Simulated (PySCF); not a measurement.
In(H)2(Me)(AsH3) (CH8AsIn), SMILES [AsH3].[CH3][InH2] (of its parts, which are bonded in the computed structure), neutral, multiplicity 1.

Coordinates come from a B3LYP-D3(BJ)/def2-SVP optimisation. The structure was generated by enumeration; whether it is a known compound was not checked. The def2 effective core potentials stand for the cores of In; spin–orbit coupling is left out.

Method: PySCF 2.14.0 with B3LYP-D3(BJ)/def2-SVP.

Frequencies are harmonic and unscaled.

Problem. Estimate the vibrational spectrum. (The exact figures need the calculation; the answer reports its results.)

Solution. 
```
mode  ν (cm⁻¹)  IR (km/mol)  moving atoms (share of kinetic energy)
----  --------  -----------  --------------------------------------
1           47          0.0                                  H 96 %
2           55          0.0                          C 52 %, H 33 %
3           69          0.0                                  H 99 %
4           92          4.7                        As 56 %, In 40 %
5          144          0.1                                  H 98 %
6          207          2.0                                  H 88 %
7          321         32.0                                  H 95 %
8          354          2.4                                  H 98 %
9          474         51.7                 C 66 %, H 22 %, In 12 %
10         496        151.2                                  H 96 %
11         608        148.3                                  H 97 %
12         692        146.5                          H 84 %, C 15 %
13         725         62.5                          H 83 %, C 16 %
14         920         98.4                                  H 97 %
15        1015          8.3                                  H 99 %
16        1016         10.5                                  H 99 %
17        1180          0.0                          H 83 %, C 17 %
18        1438          0.5                                  H 95 %
19        1438          0.8                                  H 95 %
20        1718        324.4                                  H 99 %
21        1727        154.6                                 H 100 %
22        2222         98.1                                  H 99 %
23        2243         58.3                                  H 99 %
24        2244         59.3                                  H 99 %
25        3033         16.6                                  H 97 %
26        3127          8.7                           H 91 %, C 9 %
27        3140         10.7                          H 90 %, C 10 %
```
